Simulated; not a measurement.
H$_{6}$Ga$_{2}$, singlet, at the geometry of the source list; the program with B3LYP/6-31G*.

The input:
Input:
```yaml
crystal:
  periodic: [false, false, false]
  atoms:
    - {symbol: Ga, position_ang: [1.31930000, -0.00000000, 0.00000000]}
    - {symbol: Ga, position_ang: [-1.31930000, -0.00000000, 0.00000000]}
    - {symbol: H, position_ang: [0.00000000, 1.25700000, -0.00000000]}
    - {symbol: H, position_ang: [2.04980000, 0.00000000, 1.36690000]}
    - {symbol: H, position_ang: [2.04980000, 0.00000000, -1.36690000]}
    - {symbol: H, position_ang: [0.00000000, -1.25700000, -0.00000000]}
    - {symbol: H, position_ang: [-2.04980000, 0.00000000, 1.36690000]}
    - {symbol: H, position_ang: [-2.04980000, 0.00000000, -1.36690000]}
basis:
  gaussian:
    orbitals: 6-31G*
hamiltonian:
  xc: b3lyp
```

The log (banner, timings and long lists left out):

```
Functional definition: B3LYP
814 factors; integrals over basis functions are off by at most 5.6e-4 eV
mean field evaluation 1: about -104839.7717 eV, gradient 2.9e1 eV
mean field evaluation 2: about -104839.6006 eV, gradient 3.8e1 eV
mean field evaluation 4: about -104840.7158 eV, gradient 9.7e-2 eV
mean field evaluation 8: about -104840.7380 eV, gradient 1.8e-2 eV
mean field -104840.73797893 eV, -3852.8260571211 hartree, gradient 1.1e-5 eV, S^2 0.000000; 0 other end points of the search recorded, 0 dependent functions left out
reference -104840.73827898 eV, -3852.8260681479 hartree; 34, 34 occupied and 48, 48 virtual orbitals, 814 factors
Total energy: -104840.73827898 eV, -3852.8260681479 hartree
```
